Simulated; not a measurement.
Reactions of BFH6SiSn, SMILES `F[BH][SnH2][SiH3]`.

Calculated with an electronic-structure code (gas phase, PBE0-D4/def2-TZVP geometries, no zero-point term in ΔE). CCSD(T)/CBS is the MP2 limit (def2-TZVPP, def2-QZVPP) plus CCSD(T) − MP2 in def2-TZVPP, frozen cores. This one scheme is used for every species, atoms too. Functionals use def2-TZVPP. Open shells (•) are unrestricted, without spin–orbit coupling. Spin–orbit coupling would lower the free atoms: a little for B, F, Si; strongly for Sn. def2 core potentials past Kr. For As, Sn outer-core shells are correlated without core-valence functions, so the limit isn't a true one: a few kJ/mol of doubt a bond, and 10 to 20 or more in all where bonds break to atoms. Scalar relativity is left out up to krypton. Each species was taken in one conformer, which may not be the lowest.

```
                                                                     reaction  CCSD(T)/CBS(def2) (kJ/mol)
               `F[BH][SnH2][SiH3]` + `C=NCF` → `F[CH2][SnH2][SiH3]` + `C=NBF`                         -88
       `F[BH][SnH2][SiH3]` + `FCC[SiH3]` → `FBC[SiH3]` + `F[CH2][SnH2][SiH3]`                           ?
                    `F[BH][SnH2][SiH3]` + CH₃NH₂ → `C[NH][SnH2][SiH3]` + `BF`                          -2
                       `F[BH][SnH2][SiH3]` + CH₃NH₂ → `CNBF` + `[SiH3][SnH3]`                        -156
                         `F[BH][SnH2][SiH3]` + `BN` → `[SiH3][SnH3]` + `NBBF`                          19
             `F[BH][SnH2][SiH3]` + `C[SiH2]O` → `O[SiH2][SnH2][SiH3]` + `CBF`                         -46
             `F[BH][SnH2][SiH3]` + `OCCCCl` → `[SiH3][SnH2][CH2]Cl` + `OCCBF`                         -35
     `F[BH][SnH2][SiH3]` + `C[CH2][AlH2]` → `FBC[CH2][AlH2]` + `[SiH3][SnH3]`                         -20
`F[BH][SnH2][SiH3]` + `[SiH3]N[AsH2]` → `[SiH3][NH][SnH2][SiH3]` + `FB[AsH2]`                           ?
                             `F[BH][SnH2][SiH3]` → B• + F• + 6 H• + Si• + Sn•                           ?
```

(1) Fill in the missing values. (An estimate is asked.)

Largest T1 diagnostic: 0.015, for `NBBF`.

Answers

(1) The program gave: `F[BH][SnH2][SiH3]` + `FCC[SiH3]` → `FBC[SiH3]` + `F[CH2][SnH2][SiH3]`: -37.7 kJ/mol; `F[BH][SnH2][SiH3]` + `[SiH3]N[AsH2]` → `[SiH3][NH][SnH2][SiH3]` + `FB[AsH2]`: -66.3 kJ/mol; `F[BH][SnH2][SiH3]` → B• + F• + 6 H• + Si• + Sn•: +2964.6 kJ/mol.

Wall times of runs on species here (4 to 13 atoms): PBE0-D4/def2-TZVPP single point (24 runs), 0.3 to 4.2 s each on 2 to 4 threads; CCSD(T)/def2-QZVPP single point (5 runs), 4.8 to 18 s each on 2 threads, plus one NVIDIA H100 GPU for 3 of the runs; MP2/def2-QZVPP single point (19 runs), 4.9 to 37 s each on 2 to 4 threads; PBE0-D4/def2-TZVP relaxation (24 runs), 1.9 s to 4.9 min each on 2 to 4 threads; CCSD(T)/def2-TZVPP single point (24 runs), 0.8 s to 9.1 min each on 2 to 4 threads, plus one NVIDIA H100 GPU for one of the runs; PBE0-D4/def2-TZVP vibrational analysis (16 runs), 2.1 s to 3.3 min each on 2 to 4 threads. They ran on various AMD EPYC, Arm Neoverse and Intel Xeon processors (where recorded). Some hosts and some GPUs were shared, and the program was a development build.
